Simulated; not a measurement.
PBE against FCI for [AlH2]+, multiplicity 1. Each level is taken at its own relaxed geometries (where no basis is named, cc-pVTZ; correlated levels with the program's default frozen cores; DFT functionals carry a dispersion term only where D3 is named).

The structure compared is the lowest at FCI among those that both levels reach and that pass the checks made (modes over 15 cm⁻¹, clear bonding, no singlet with degenerate open orbitals and, where defined, T1 under 0.022 for singlets or 0.03 for open shells and <S²> within 0.1 of the pure value). Its geometry at FCI:

```xyz
3

Al     0.0000     0.0000     0.0000
H      0.2997    -1.5108     0.1916
H     -0.2997     1.5108    -0.1916
```
Charge +1, spin multiplicity 1.

```json
[
 {"quantity": "mean Al–H bond (Å)", "HF": "1.541", "PBE": "(withheld)", "B3LYP (VWN5)": "1.550", "MP2": "1.544", "CCSD(T)": "1.552", "FCI": "1.552"},
 {"quantity": "highest mode (cm⁻¹)", "HF": "2219", "PBE": "(withheld)", "B3LYP (VWN5)": "2123", "MP2": "2183", "CCSD(T)": "2126", "FCI": "2124"},
 {"quantity": "harmonic zero-point energy (kcal/mol)", "HF": "7.96", "PBE": "(withheld)", "B3LYP (VWN5)": "7.59", "MP2": "7.80", "CCSD(T)": "7.60", "FCI": "7.59"}
]
```

Question: Estimate the withheld PBE values from the levels shown.

Answer: 
- mean Al–H bond (Å), PBE: 1.567
- highest mode (cm⁻¹), PBE: 2057
- harmonic zero-point energy (kcal/mol), PBE: 7.34

PBE − FCI: mean Al–H bond (Å) +0.014; highest mode (cm⁻¹) -67; harmonic zero-point energy (kcal/mol) -0.24.

The ab initio and DFT runs are restricted. FCI started from a stationary point reached with frozen-core CCSD(T)/cc-pVTZ. Only some starts were tried; other isomers or loose complexes may lie lower. Modes are matched by rank, not by symmetry. 

Full CI is exact within this basis and frozen core, and small bases are far from the limit. Differences are taken before rounding.
FCI: Full CI is exact only within this basis and frozen core, and gives the lowest state of the symmetry of its starting determinant.
Bonds are judged by distance (1.2 times the sum of covalent radii, 1.32 for bridging hydrogen, 1.5 where pieces are held stiffly; atoms across a flat four-ring of two O, N, S or halogen bridges, and doubly bridged s-block atoms, are not joined).
